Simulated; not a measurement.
Results of a calculation; reference values are marked as such.
Cs XVIII, configuration [Kr] 4d2 (the NIST ground configuration). Level of theory: scalar-relativistic Kohn-Sham, OLYP, spin-polarised, spherical densities, point nucleus; open shells are filled with parallel spins first (spin-orbit coupling, left out, can overturn this in heavy ions) (a radial shooting solver on a logarithmic mesh with Libxc functionals).

Normalised radial functions P(r) = r R(r), r in bohr:

r,4d up
0.001329,0.0000
0.001511,0.0000
0.001703,0.0000
0.001936,0.0000
0.0022,0.0000
0.002481,0.0001
0.00282,0.0001
0.003205,0.0001
0.003613,0.0002
0.004107,0.0002
0.00463,0.0003
0.005263,0.0005
0.005981,0.0007
0.006744,0.0010
0.007665,0.0014
0.008711,0.0019
0.009822,0.0027
0.01116,0.0038
0.01269,0.0054
0.01431,0.0074
0.01626,0.0104
0.01848,0.0145
0.02083,0.0198
0.02368,0.0275
0.02691,0.0379
0.03035,0.0508
0.03449,0.0689
0.0392,0.0927
0.0442,0.1214
0.05023,0.1598
0.05664,0.2045
0.06437,0.2622
0.07316,0.3306
0.08249,0.4037
0.09375,0.4892
0.1066,0.5782
0.1201,0.6587
0.1365,0.7326
0.1552,0.7822
0.175,0.7946
0.1989,0.7579
0.226,0.6581
0.2548,0.5008
0.2896,0.2656
0.3292,-0.0285
0.3712,-0.3381
0.4218,-0.6738
0.4794,-0.9773
0.5406,-1.1970
0.6144,-1.3300
0.6927,-1.3438
0.7873,-1.2428
0.8948,-1.0465
1.009,-0.8149
1.147,-0.5659
1.303,-0.3538
1.469,-0.2048
1.67,-0.1002
1.898,-0.0417
2.14,-0.0155
2.432,-0.0044

4d up: eigenvalue -430.87 eV, 1 radial node at r = 0.325 bohr, <r> = 0.709 bohr, 90 % of the charge inside 1.04 bohr.

Run time: the run behind this took 0.26 s on one thread (processor not recorded).
